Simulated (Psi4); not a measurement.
C$_{2}$H$_{5}$S, charge -1, singlet, geometry from GFN2-xTB (a gas-phase anion).

The Psi4 input:
```
memory 2 GB

molecule mol {
-1 1
  C     1.478516    0.680608   -0.016308
  C    -0.042451    0.783498    0.002695
  S    -0.840178   -0.838090    0.008016
  H    -0.360887    1.341652    0.896628
  H    -0.382751    1.346578   -0.880024
  H     1.949448    1.670861   -0.019357
  H     1.821177    0.130413    0.859526
  H     1.799483    0.135301   -0.903345
}

set basis cc-pvdz
set reference rhf
set freeze_core true

energy('mp4')
print_variables()
```

What does this run give for the MP2 correlation energy, number of basis functions, nuclear repulsion energy, total energy?


| Quantity | Value |
|---|---|
| MP2 correlation energy | -0.4280 Eh |
| number of basis functions | 71 |
| nuclear repulsion energy | 98.1913 Eh |
| total energy | -476.6527 Eh |

cc-pVDZ has no diffuse functions, so it describes an anion less well than a neutral molecule.
